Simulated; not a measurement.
Reactions of CH$_{3}$AlBrF (`F[CH2][AlH][Br]`).

Calculated with an electronic-structure code (gas phase, PBE0-D4/def2-TZVP geometries, no zero-point term in ΔE). CBS: MP2 limit from def2 TZ/QZ plus the TZ coupled-cluster correction, frozen cores. This one scheme is used for every species. Functionals use def2-TZVPP. For Br, Ge, Se outer-core shells are correlated without core-valence functions, which leaves a few kJ/mol of doubt a bond. Scalar relativity is left out up to krypton. Each species was taken in one conformer, which may not be the lowest.

```csv
reaction,CCSD(T)/CBS(def2) (kcal/mol)
`F[CH2][AlH][Br]` + `CCCl` → `FCCCCl` + `[AlH2][Br]`,?
`F[CH2][AlH][Br]` + `OC[SeH]` → `OC[Se]CF` + `[AlH2][Br]`,?
`F[CH2][AlH][Br]` + `FC1([SiH3])C=C1` → `F[CH2][AlH][SiH3]` + `FC1(Br)C=C1`,49.4
`F[CH2][AlH][Br]` + `[SiH3]O[SiH2]Br` → `[SiH3][O][AlH][Br]` + `FC[SiH2]Br`,-13.0
`F[CH2][AlH][Br]` + `CB(O)F` → `[CH3][AlH][Br]` + `OB(F)CF`,-5.5
`F[CH2][AlH][Br]` + `O[SiH3]` → `[SiH3][O][AlH][Br]` + `CF`,-45.7
`F[CH2][AlH][Br]` + GeH₄ → `F[CH2][AlH][GeH3]` + HBr,33.2
`F[CH2][AlH][Br]` + `[OH][Ge][Br]` → `[OH][AlH][CH2]F` + `[Br][Ge][Br]`,-2.2
```

Task: Fill in the missing values. (Estimate.)

Result: Computed: `F[CH2][AlH][Br]` + `CCCl` → `FCCCCl` + `[AlH2][Br]`: 0.0 kcal/mol; `F[CH2][AlH][Br]` + `OC[SeH]` → `OC[Se]CF` + `[AlH2][Br]`: +0.9 kcal/mol.

Largest T1 diagnostic: 0.013, for `[OH][Ge][Br]`.

Wall-clock times of runs on species here (2 to 11 atoms): PBE0-D4/def2-TZVPP single point (23 runs), 0.5 to 4.5 s each on 2 to 4 threads; PBE0-D4/def2-TZVP vibrational analysis (19 runs), 3.5 s to 3.5 min each on 2 to 4 threads, plus one NVIDIA H100 GPU for one of the runs. They ran on various AMD EPYC, Arm Neoverse and Intel Xeon processors (where recorded). Some hosts and some GPUs were shared, so the times are rough. The program was a development build.
